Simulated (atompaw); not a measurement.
**Building the PAW (atompaw) potential for Dy (Z = 66) (PBEsol, scalar-relativistic).**

atompaw 4.2.0.5 input, output lines left out:

```
Dy 66
GGA-PBESOL scalarrelativistic loggrid 2001 logderivrange -6 5 276
6 6 5 4 0 0
6 1 0
5 2 1
4 3 9
0 0 0
c
c
c
c
v
v
c
c
c
v
v
c
c
v
c
2
3.00 2.50 2.40 2.05
n
n
y
0.45
n
custom polynom2 7 10 vanderbiltortho besselshape
3 -0.5 troulliermartins
2.30
2.45
1.70
2.90
3.00
3.00
```

All-electron outer shells of the reference configuration (PBEsol, scalar-relativistic, ld1.x):

```tsv
shell	level (eV)	outermost node (bohr)	outermost maximum (bohr)
4d	-159.95	0.26	0.53
5s	-52.86	0.63	1.14
5p	-28.53	0.67	1.30
4f	-9.22	–	0.53
6s	-4.29	1.54	3.27
5d	-2.33	0.76	1.91
6p	-1.31	1.86	4.47
```

Problem. Does this generation succeed?

Solution. No. atompaw 4.2.0.5 stopped with "atompaw: The overlap operator has at least one negative eigenvalue!": the overlap operator built from these waves and projectors is not positive definite.

Timing: the atompaw run behind this lasted 2 min of wall time on one thread (processor not recorded).
